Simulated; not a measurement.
Reaction (ligand exchange at the Si–O bond): `C=C[SiH](F)OC` + `BO` → `BO[SiH](F)C=C` + CH₃OH

Gas-phase electronic energies from the program, PBE0-D4/def2-TZVP geometries. CCSD(T)/CBS is the MP2 limit (def2-TZVPP, def2-QZVPP) plus CCSD(T) − MP2 in def2-TZVPP, frozen cores. This one scheme is used for every species. DFT in def2-TZVPP. B3LYP here is the variant with VWN-RPA as its local correlation; programs differ in this. Each species was taken in one conformer, which may not be the lowest.

Task: Is it downhill or uphill in electronic energy at CCSD(T)/CBS, and by how much? (Best estimate.)

Result: the program gave: Uphill: ΔE = +7.7 kJ/mol.

Task: What do these levels give: B3LYP-D4, ωB97M-V, r2SCAN, PBE0, B3LYP, HF/def2-TZVPP, MP2/def2-TZVPP, SCS-MP2/def2-TZVPP, CCSD/def2-TZVPP, HF/def2-QZVPP, HF/CBS(def2), MP2/CBS(def2)? (Best estimate.)

Result: The calculation gave: B3LYP-D4 10.1, ωB97M-V 10.2, r2SCAN 10.0, PBE0 7.6, B3LYP 6.6, HF/def2-TZVPP 0.1, MP2/def2-TZVPP 10.0, SCS-MP2/def2-TZVPP 8.4, CCSD/def2-TZVPP 7.7, HF/def2-QZVPP -1.0, HF/CBS(def2) -1.1, MP2/CBS(def2) 8.4 kJ/mol.

Largest T1 diagnostic among the species: 0.014.

The D4 term adds +3.5 kJ/mol with B3LYP and +2.0 kJ/mol with PBE0; it sums over pairs of atoms, weighted by their polarisabilities, and B3LYP, whose exchange is more repulsive, gets the larger term. In def2-TZVPP, CCSD(T) changes the Hartree–Fock value by +9.2 kJ/mol (the triples alone add +1.6 kJ/mol) and MP2 changes it by +9.9 kJ/mol.

Wall times of runs on species here (5 to 13 atoms): PBE0-D4/def2-TZVPP single point (4 runs), 0.65 to 8.5 s each on 2 to 4 threads, plus one NVIDIA H100 GPU for one of the runs; CCSD(T)/def2-QZVPP single point (2 runs), 37 to 87 s each on 2 threads. They ran on AMD EPYC 7R13 or Arm Neoverse V1 (where recorded). Some hosts and some GPUs were shared, so the times are rough. The program was a development build.
